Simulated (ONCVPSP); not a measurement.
## Plane-wave convergence, ONCV potential for B (Z = 5)

| Item | Value |
| --- | --- |
| Element | boron |
| Generator | ONCVPSP 4.0.1 |
| Type | optimised norm-conserving Vanderbilt (ONCV) |
| Functional | LDA (Perdew-Zunger) |
| Relativity | scalar-relativistic |
| Frozen core | [He] |
| Valence charge | 3 |
| Reference configuration | 2s2 2p1 |
| Partial waves | 2s: rc 1.60 bohr, ncon 4, nbas 6, qcut 3.9 1/bohr, local; 2p: rc 2.85 bohr, ncon 4, nbas 7, qcut 4.2 1/bohr, 2 projectors, debl 3.1 Ha; d scattering state at 0.2 Ha: rc 2.80 bohr, ncon 4, nbas 7, qcut 2.1 1/bohr, 2 projectors, debl 1.7 Ha |
| Local potential | the s channel |
| Core correction | Teter function, fcfact 4, rcfact 1.15 |

**Question.** For each optimised wave give the share of its norm inside rc, the residual kinetic energy above qcut (Ha) and the cutoffs (Ha) for errors of 10, 1, 0.1 and 0.01 mHa per electron.

**Answer.**

```csv
wave,norm inside rc,residual KE,10 mHa,1 mHa,0.1 mHa,0.01 mHa
2s,0.392,3.6e-03,5.3,18.1,27.3,33.1
2p,0.735,1.6e-05,4.7,6.4,7.7,10.3
p projector 2,0.175,5.9e-03,8.3,18.9,25.3,33.0
d projector 1,0.107,1.6e-03,1.0,2.5,8.9,19.6
d projector 2,0.235,7.3e-01,4.8,7.9,19.1,25.4
```

The occupied waves need 18 Ha and 27 Ha for 1 and 0.1 mHa.

Timing: the ONCVPSP run behind this took 2.5 s of wall time on one thread (processor not recorded).
